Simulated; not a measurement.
Consider the cleavage of the Al–Si bond: `[AlH2][SiH2]Cl` + `NC(O)=S` → `NC(=S)[O][AlH2]` + `[SiH3]Cl`.

Calculated with an electronic-structure code (gas phase, PBE0-D4/def2-TZVP geometries, no zero-point term in ΔE). CCSD(T)/CBS is the MP2 limit (def2-TZVPP, def2-QZVPP) plus CCSD(T) − MP2 in def2-TZVPP, frozen cores. This one scheme is used for every species. Functionals use def2-TZVPP. Each species was taken in one conformer, which may not be the lowest.

CCSD(T)/CBS gives -26.6 kcal/mol.

Another level gave -26.9 kcal/mol. Which?
A. ωB97M-V/def2-TZVPP
B. PBE0-D4/def2-TZVPP
C. SCS-MP2/def2-TZVPP
D. PBE/def2-TZVPP

A. ωB97M-V -26.9, SCS-MP2/def2-TZVPP -28.9, PBE0-D4 -22.1, PBE -20.9 kcal/mol.

Largest T1 diagnostic among the species: 0.017.

From PBE to PBE0 (25 % exact exchange), in def2-TZVPP and without D4, ΔE moves by −1.0 kcal/mol.

CCSD(T)/CBS has its own doubt, a few kJ/mol and more with outer-core shells, so smaller differences from it don't rank the levels.

Wall-clock times of runs on species here: PBE0-D4/def2-TZVP vibrational analysis (3 runs), 13 to 78 s each. They ran on 2 threads of Arm Neoverse V1 (where recorded). Some shared hosts; development build.
